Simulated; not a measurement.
Basis-set extrapolation for C3H7NSi (`C/C=C1\N[SiH2]1`) (PBE0-D4/def2-TZVP geometry, frozen core, the Gaussian-basis code of the program). Multiplicity 1, RHF reference.

```tsv
	def2-TZVPP	def2-QZVPP
HF	-461.071825	-461.089061
MP2 correlation	-0.821522	-0.876288
CCSD(T) correlation	-0.901514	not run
```

Energies in hartree. Use E(X) = E(∞) + A·exp(−7.88·√X) for Hartree–Fock and E(X) = E(∞) + B·X^(−2.97) for correlation, with X = 3 and 4, and add CCSD(T) minus MP2 of the smaller set to the MP2 limit.

Task: What is the CCSD(T) energy at the basis-set limit?

Result: HF limit: -461.089061 + (-0.017236) × 0.13774 = -461.09144. MP2 limit: -0.876288 + (-0.054766) × 0.74074 = -0.91686. Higher-order term: -0.901514 − (-0.821522) = -0.07999. Total: -462.08829 hartree, 301.8 kJ/mol below CCSD(T)/def2-TZVPP.

Wall-clock times of runs on this molecule (12 atoms): PBE0-D4/def2-TZVPP single point, 2.4 s; PBE0-D4/def2-TZVP vibrational analysis, 2.2 min. They ran on 4 threads of Arm Neoverse V2. The hosts were shared with other jobs. The program was a development build.
